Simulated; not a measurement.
Reaction (substitution at a C–C bond): `CC#CC[SiH3]` + `[OH][SbH2]` → `[SiH3]C[O][SbH2]` + `C#CC`

Gas-phase electronic energies from the program, PBE0-D4/def2-TZVP geometries. CBS: MP2 limit from def2 TZ/QZ plus the TZ coupled-cluster correction, frozen cores. This one scheme is used for every species. DFT in def2-TZVPP. B3LYP here is the variant with VWN-RPA as its local correlation; programs differ in this. HSE06 is defined as in plane-wave codes. Elements past krypton have def2 core potentials. For Sb outer-core shells are correlated without core-valence functions, which leaves a few kJ/mol of doubt a bond. Each species was taken in one conformer, which may not be the lowest.

`CC#CC[SiH3]`:

Cartesian coordinates in Å:
```
C -0.253 1.488 -2.339
C 0.187 0.767 -1.159
C 0.566 0.174 -0.184
C 0.956 -0.557 1.004
Si -0.565 -1.266 1.873
H 0.209 1.081 -3.242
H 0.015 2.545 -2.275
H -1.338 1.424 -2.460
H 1.633 -1.380 0.753
H 1.491 0.092 1.706
H -1.280 -2.192 0.959
H -1.476 -0.164 2.271
H -0.144 -2.013 3.090
```

`[OH][SbH2]`:

Z-matrix (Å, degrees):
```
Sb
O 1 1.974
H 1 1.713 2 94.3
H 1 1.713 2 94.3 3 90.9
H 2 0.960 1 109.6 3 134.5
```

`[SiH3]C[O][SbH2]`:

```xyz
11

Si    1.186   -0.914   -0.698
C    -0.529   -0.143   -0.914
O    -1.156    0.068    0.341
Sb   -0.734    1.729    1.327
H     1.084   -2.225   -0.006
H     1.859   -1.097   -2.014
H     2.010    0.003    0.139
H    -0.451    0.781   -1.508
H    -1.172   -0.817   -1.492
H    -2.199    1.649    2.207
H     0.103    0.965    2.617
```

`C#CC`:

```xyz
7

C    -0.972    1.386    0.154
C    -0.286    0.408    0.045
C     0.543   -0.774   -0.086
H    -1.580    2.254    0.251
H     0.365   -1.468    0.739
H     0.328   -1.298   -1.020
H     1.602   -0.509   -0.083
```

Q: Is it downhill or uphill in electronic energy at CCSD(T)/CBS, and by how much? (An estimate is asked.)

A: The calculation gave: Uphill: ΔE = +0.91 eV.

Q: What do these levels give: PBE-D4, revPBE-D4, B3LYP-D4, r2SCANh-D4, BHLYP-D4, PBE, revPBE, HSE06, BHLYP, CAM-B3LYP, HF/def2-QZVPP, SCS-MP2/def2-QZVPP? (Estimate.)

A: Computed: PBE-D4 0.93, revPBE-D4 0.91, B3LYP-D4 0.88, r2SCANh-D4 0.97, BHLYP-D4 0.90, PBE 0.96, revPBE 0.97, HSE06 1.01, BHLYP 0.96, CAM-B3LYP 0.92, HF/def2-QZVPP 0.94, SCS-MP2/def2-QZVPP 0.95 eV.

Largest T1 diagnostic among the species: 0.014.

From BLYP to BHLYP (50 % exact exchange), in def2-TZVPP and without D4, ΔE moves by +0.06 eV. At CCSD(T), def2-SVP lies −0.09 eV from the extrapolated value and def2-TZVPP −0.01 eV. The D4 term adds −0.06 eV with B3LYP and −0.03 eV with PBE0; it sums over pairs of atoms, weighted by their polarisabilities, and B3LYP, whose exchange is more repulsive, gets the larger term.

Wall times of runs on species here (5 to 13 atoms): revPBE-D4/def2-TZVPP single point (4 runs), 0.6 to 2.2 s each; PBE-D4/def2-TZVPP single point (4 runs), 0.7 to 2.9 s each; r2SCANh-D4/def2-TZVPP single point (4 runs), 1.4 to 5.5 s each; B3LYP-D4/def2-TZVPP single point (4 runs), 0.95 to 6 s each; MP2/def2-QZVPP single point (3 runs), 4.6 to 27 s each; CCSD(T)/def2-TZVPP single point (4 runs), 7 s to 4.1 min each. They ran on 2 to 4 threads of Arm Neoverse V1 (where recorded). Some hosts were shared, so the times are rough. The program was a development build.
